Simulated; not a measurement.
Input:

```yaml
crystal:
  periodic: [false, false, false]
  atoms:
    - { symbol: C, position_ang: [-0.56528, 0.77163, -0.45693] }
    - { symbol: B, position_ang: [0.2596, -0.35198, 0.20963] }
    - { symbol: C, position_ang: [0.97378, -1.3306, 0.78611] }
    - { symbol: F, position_ang: [1.67325, -2.28333, 1.35214] }
    - { symbol: H, position_ang: [-1.04566, 0.43019, -1.37269] }
    - { symbol: H, position_ang: [0.3848, 0.67564, 0.75481] }
    - { symbol: H, position_ang: [0.05661, 1.6265, -0.71968] }
magnetization:
  spin_polarized: true
  initial_magnetization: 1
basis:
  gaussian: { orbitals: def2-SVP }
hamiltonian:
  xc: b3lyp
  dispersion: d4
relax:
  f_tol: 0.02
  max_steps: 50
```

Run as:

```bash
$ dft run input.yaml --threads 2 --pin off --max-ram 3072MiB --backend cpu --events-out ev --progress --plain --runs-dir out
```

Hardware: 2 threads of Intel(R) Xeon(R) Platinum 8259CL CPU @ 2.50GHz (Skylake/Cascade Lake) (shared host).

Question: Roughly how long does this run take, and how much memory?

Answer: 58 s, with a peak of 0.18 GiB, for 30 ionic steps.
